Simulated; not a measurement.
Two structures of CH6BClF2Si, singlet, reached by relaxing down either side of one saddle point (PBE0-D4/def2-TZVP). Energies are electronic, without zero-point energy. Computed with an electronic-structure code (basis: def2-TZVPP and def2-QZVPP); correlated methods freeze the cores. Extrapolation: Hartree–Fock as exp(−7.88 √X), correlation as X^−2.97. First:

```
atom    x (Å)    y (Å)    z (Å)
  B1  -0.8907   0.1404  -1.2542
  C2   0.2440  -0.5990  -2.0159
  F3  -2.1427  -0.2844  -1.2678
  F4  -0.6785   1.2795  -0.6052
 Si5   0.4169   0.4793   2.4203
 Cl6  -0.1528  -1.2979   1.5411
  H7   1.4924   1.0786   1.6004
  H8  -0.7626   1.3674   2.4912
  H9   0.9159   0.1612   3.7778
 H10   0.2403  -0.2736  -3.0627
 H11   0.0888  -1.6786  -2.0178
 H12   1.2290  -0.3730  -1.6071
```

Second:

B1  (-2.380, -0.183, -0.668)
C2  (1.070, -0.308, -0.586)
F3  (-2.310, -0.740, -1.852)
F4  (-2.258, 1.118, -0.570)
Si5  (1.308, 0.507, 1.083)
Cl6  (-2.639, -1.157, 0.750)
H7  (2.144, 1.730, 0.949)
H8  (-0.002, 0.896, 1.671)
H9  (1.985, -0.425, 2.024)
H10  (0.573, 0.367, -1.286)
H11  (0.476, -1.221, -0.497)
H12  (2.034, -0.583, -1.019)
(Å)

Question: Which bonds change from the first to the second?

Answer: CH₃BF₂ ([CH3][B]([F])[F]) + SiH₃Cl ([SiH3][Cl]) → BClF₂ ([F][B]([F])[Cl]) + CH₆Si ([CH3][SiH3]); bonds formed: B1–Cl6, C2–Si5; bonds broken: B1–C2, Si5–Cl6.

Question: Give the saddle point's structure and its height above each. (Judge from chemistry; the value comes from the calculation.)

Answer: Computed: 54.55 kcal/mol above the first and 44.82 kcal/mol above the second (CCSD(T) at an estimated basis limit (MP2 extrapolated from triple and quadruple zeta, plus CCSD(T) − MP2 in triple zeta)).
```xyz
12
angstrom
B -1.1649 -0.0940 -0.5299
C 0.4920 -0.3870 -0.9002
F -1.9075 -0.5500 -1.5558
F -1.3865 1.2374 -0.2414
Si 0.5511 0.4796 1.1306
Cl -1.4702 -1.1332 1.0649
H 1.4182 1.5127 0.5139
H -0.3434 1.1714 2.0708
H 1.3814 -0.5418 1.8024
H 0.7970 0.3411 -1.6505
H 0.2406 -1.3481 -1.3592
H 1.3921 -0.6882 -0.3457
```

The T1 diagnostic stays at or below 0.012.

Ligand swaps between two centres remove the fluorinated layer in thermal atomic layer etching, and scramble precursors in the gas phase.

Labels in which every atom is bracketed show which atoms are joined, not bond orders.

For scale, one of the runs: CCSD(T)/def2-TZVPP, 292 basis functions, launched by `dft run in.yaml --threads 8 --pin off --events-out ev --progress --plain --max-ram 19148MiB`. Hardware: 8 CPU threads of an Arm Neoverse V2, shared host. Wall time 3.8 min; peak host memory 9.5 GiB.
